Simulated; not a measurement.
All-electron atom: Ge in [Ar] 3d9 4s2 4p2 5p1 (not the ground configuration).

All-electron calculation, Dirac Kohn-Sham, BLYP, spin-unpolarised, spherical densities, point nucleus; open shells fill j = l - 1/2 first. Program: a radial shooting solver on a logarithmic mesh with Libxc functionals.

Energy parts (hartree):
total: -2098.02364
kinetic: 2142.76631
electron-nucleus: -5046.12036
Hartree: 884.61267
exchange-correlation: -79.28227

Orbitals (lengths in bohr, moments of r in powers of bohr; r(max) is where P^2 peaks):
| orbital | occ. | eigenvalue (hartree) | r(max) |
|---|---|---|---|
| 1s1/2 | 2 | -403.4364 | 0.03072 |
| 2s1/2 | 2 | -51.07937 | 0.1761 |
| 2p1/2 | 2 | -45.51479 | 0.1391 |
| 2p3/2 | 4 | -44.34297 | 0.1421 |
| 3s1/2 | 2 | -6.77762 | 0.5408 |
| 3p1/2 | 2 | -4.93930 | 0.5350 |
| 3p3/2 | 4 | -4.77832 | 0.5433 |
| 3d3/2 | 4 | -1.65527 | 0.4945 |
| 3d5/2 | 5 | -1.63229 | 0.4972 |
| 4s1/2 | 2 | -0.69421 | 1.635 |
| 4p1/2 | 2 | -0.35218 | 1.924 |
| 4p3/2 | 0 | -0.34107 | 1.956 |
| 5s1/2 | 0 | -0.08318 | 5.170 |
| 5p1/2 | 1 | -0.03929 | 7.342 |
| 5p3/2 | 0 | -0.03850 | 7.423 |
| 4d3/2 | 0 | -0.02433 | 6.081 |
| 4d5/2 | 0 | -0.02419 | 6.124 |

The highest occupied level is 5p1/2 at -1.069 eV. The configuration is held as typed, so some empty levels lie below it. The density falls to 0.001 e/bohr^3 at r = 4.11 bohr. Summed over all electrons, <r^2> = 112.3 bohr^2, which gives a Langevin (diamagnetic) susceptibility term of -88.9 x 10^-6 cm^3/mol.

Run time: the calculation behind this took 0.2 s of wall time on one thread of Arm Neoverse N1. The host was shared with other jobs, which can slow a run.
